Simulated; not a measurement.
Minus the highest occupied eigenvalue as an estimate of the ionisation energy, Bi40+ to Bi59+. The LB94 potential has the -1/r tail that LDA and GGA lack but no energy functional. All-electron calculation, non-relativistic Kohn-Sham, LB94 model potential, spin-polarised, spherical densities, point nucleus; open shells are filled with parallel spins first (spin-orbit coupling, left out, can overturn this in heavy ions); relativity is left out, which matters for an element this heavy. Program: a radial shooting solver on a logarithmic mesh with Libxc functionals.

species      configuration     HOMO  -e(HOMO) (eV)  <r> (bohr)  IE, NIST (eV)       kind
Bi40+             [Kr] 4d7  4d down         1970.5       0.369           1967     theory
Bi41+             [Kr] 4d6  4d down         2032.0       0.366           2029     theory
Bi42+             [Kr] 4d5    4d up         2103.3       0.364           2090     theory
Bi43+             [Kr] 4d4    4d up         2166.2       0.362           2190     theory
Bi44+             [Kr] 4d3    4d up         2229.6       0.359           2253     theory
Bi45+             [Kr] 4d2    4d up         2293.6       0.357           2321     theory
Bi46+             [Kr] 4d1    4d up         2358.1       0.354           2385     theory
Bi47+                 [Kr]       4p         2601.9       0.366           2641     theory
Bi48+    [Ar] 3d10 4s2 4p5  4p down         2665.1       0.364           2703     theory
Bi49+    [Ar] 3d10 4s2 4p4  4p down         2728.7       0.362           2771     theory
Bi50+    [Ar] 3d10 4s2 4p3    4p up         2798.9       0.361           2835     theory
Bi51+    [Ar] 3d10 4s2 4p2    4p up         2863.4       0.359           3078     theory
Bi52+    [Ar] 3d10 4s2 4p1    4p up         2928.3       0.357           3151     theory
Bi53+        [Ar] 3d10 4s2       4s         3092.2       0.360           3329     theory
Bi54+        [Ar] 3d10 4s1    4s up         3158.8       0.359           3402  semi-emp.
Bi55+            [Ar] 3d10       3d         5597.5       0.155           5599     theory
Bi56+             [Ar] 3d9  3d down         5743.6       0.154           5740     theory
Bi57+             [Ar] 3d8  3d down         5890.8       0.153           5892     theory
Bi58+             [Ar] 3d7  3d down         6039.0       0.152           6054     theory
Bi59+             [Ar] 3d6  3d down         6188.1       0.151           6208     theory

Reference values: NIST Atomic Spectra Database (exp. = measured, semi-emp. = semi-empirical, theory = theoretical value adopted there). Relativity is left out here, which matters for elements this heavy. Open shells are spherical and high-spin; term and fine-structure splittings are not resolved. For the highly charged ions the gap to NIST does not measure LB94 alone. Relativity, which these runs lack, binds the s electron of Bi54+ more strongly by about 140 eV (Dirac minus Schroedinger energy of a one-electron ion with the same level; inner penetration adds to it), while NIST minus -e(HOMO) is 242.96 eV. Steps in the NIST column where removal passes from j = l + 1/2 to j = l - 1/2 have no counterpart in these runs.

Timing: 20 timed runs behind this needed 0.08 to 0.12 s of wall time each (median 0.1 s), on one thread (processor not recorded).
